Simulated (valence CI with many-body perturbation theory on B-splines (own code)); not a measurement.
Which ion has this spectrum?

A relativistic CI+MBPT calculation for an atom or ion with 14 electrons gives these levels (eV):

```csv
J,Parity,E,g
0,even,0.0,
1,even,2982.7,1.47
2,even,2995.4,1.13
2,odd,3313.4,1.45
1,odd,3348.8,1.03
2,odd,3355.5,0.75
1,odd,3450.4,0.90
1,even,3695.8,0.46
2,even,3709.8,1.07
2,odd,3935.7,1.26
3,odd,3940.8,1.08
3,even,4267.8,1.30
2,even,4294.6,1.03
2,even,5996.8,1.30
```

The energies are calculated, and their last digits are not significant.

Question: Which is it?
A. Fl100+
B. Mc101+
C. Cn98+
D. Ds96+

Answer: C. Cn98+, ground level (3s^2 3p1/2^2) J=0.

Cost: the run behind this took 3.1 min of wall time on one thread of Arm Neoverse V2. The host was shared with other jobs.
